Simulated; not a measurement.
Te3+, 49 electrons, occupied as [Kr] 4d10 5s2 5p1 (the NIST ground configuration).

All-electron calculation, Dirac Kohn-Sham, PBE, spin-unpolarised, spherical densities, point nucleus; open shells are shared between the two j in proportion to 2j + 1. Program: a radial shooting solver on a logarithmic mesh with Libxc functionals.

Energy parts (eV):
total: -184895.807
kinetic: 195550.968
electron-nucleus: -447661.611
Hartree: 71981.182
exchange-correlation: -4766.347

Orbitals (lengths in bohr, moments of r in powers of bohr; r(90%) holds 90 % of the orbital's charge):
orbital,occ.,eigenvalue (eV),<r^2>,r(90%),small-component weight
1s1/2,2,-31638.39,0.001048,0.0500,3.66e-02
2s1/2,2,-4876.561,0.01688,0.185,7.80e-03
2p1/2,2,-4570.800,0.01250,0.165,7.83e-03
2p3/2,4,-4296.298,0.01379,0.173,7.45e-03
3s1/2,2,-995.4077,0.1185,0.473,2.29e-03
3p1/2,2,-869.7244,0.1133,0.470,2.24e-03
3p3/2,4,-818.5582,0.1215,0.486,2.13e-03
3d3/2,4,-596.9458,0.1029,0.464,2.01e-03
3d5/2,6,-586.2468,0.1053,0.469,1.98e-03
4s1/2,2,-195.1280,0.6603,1.10,6.43e-04
4p1/2,2,-151.9213,0.7315,1.17,5.82e-04
4p3/2,4,-142.1943,0.7842,1.21,5.49e-04
4d3/2,4,-73.1899,1.075,1.46,4.09e-04
4d5/2,6,-71.7082,1.101,1.48,4.01e-04
5s1/2,2,-42.6769,4.134,2.76,1.22e-04
5p1/2,0.333333,-32.4464,5.358,3.16,9.51e-05
5p3/2,0.666667,-31.2242,5.704,3.26,9.00e-05
6s1/2,0,-16.6400,18.39,5.70,3.79e-05
4f5/2,0,-11.7854,11.92,5.08,4.72e-05
4f7/2,0,-11.7697,11.99,5.09,4.67e-05

The highest occupied level is 5p3/2 at -31.224 eV. Summed over all electrons, <r^2> = 32.79 bohr^2, which gives a Langevin (diamagnetic) susceptibility term of -26 x 10^-6 cm^3/mol.

The run behind this took 0.14 s on one thread (processor not recorded).
